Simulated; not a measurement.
Coupled-cluster diagnostics for Pt(allyl)Cl(PH3) (C₃H₈ClPPt).

Geometry of the singlet (B3LYP-D4/def2-SVP):

```xyz
14

Pt    0.483   -0.222    0.101
C    -0.795   -1.688    1.103
C    -1.509   -1.024    0.075
C    -1.588    0.399    0.099
H    -0.826   -1.313    2.132
H    -0.555   -2.748    0.991
H    -1.759   -1.565   -0.844
H    -1.731    0.921    1.052
H    -2.004    0.910   -0.773
Cl    2.635   -1.146    0.552
P     1.634    1.505   -0.909
H     2.522    1.143   -1.950
H     2.524    2.239   -0.088
H     0.968    2.590   -1.539
```

In the def2 sets Pt takes a core potential; there is no spin–orbit coupling. Correlated methods freeze 13 core orbitals; core or outer-core shells of Pt are correlated, in sets that lack core-valence functions.

Geometry of the charge 0 triplet (B3LYP-D4/def2-SVP):

```xyz
14

Pt    0.2816    0.5616    0.0684
C    -1.2737   -1.7847   -0.5385
C    -1.7660   -0.4849   -0.3165
C    -1.7449    0.1956    0.9221
H    -0.8084   -2.3515    0.2704
H    -1.2999   -2.2229   -1.5378
H    -2.2302    0.0284   -1.1678
H    -1.5233   -0.3502    1.8438
H    -2.2997    1.1313    1.0252
Cl    1.3871   -1.0016    1.6292
P     2.3490    1.3994   -0.4644
H     3.3286    0.4776   -0.9129
H     3.0645    1.9805    0.6117
H     2.5354    2.4213   -1.4331
```

**Question.** Estimate the CCSD(T) correlation energy, the shares of MP2 and (T), T1 and the reference's ⟨S²⟩ for: charge 0, singlet, own geometry in def2-SVP; charge 0, triplet, own geometry in def2-SVP; charge 1, doublet, vertical in def2-SVP; and the rough time on 4 threads of Arm Neoverse N1 on a shared host.

**Answer.** 
```csv
state,basis,correlation (eV),MP2 share (%),(T) share (%),T1,⟨S²⟩ (pure),wall time,remarks
"charge 0, singlet, own geometry",def2-SVP,-31.457,95.0,3.6,0.018,0.00 (0.00),89 s,–
"charge 0, triplet, own geometry",def2-SVP,-30.240,92.3,3.4,0.029,2.13 (2.00),7.7 min,spin-contaminated
"charge 1, doublet, vertical",def2-SVP,-30.982,94.4,3.6,0.058,0.77 (0.75),11 min,large T1
```
Customary marks for T1 are 0.02 (closed shells), 0.045 (open shells) and about 0.05 (3d metals). T1 exceeds 0.02 in 2 of 3 rows and 0.045 in 1; the higher it lies, the less the single-reference result can be trusted.
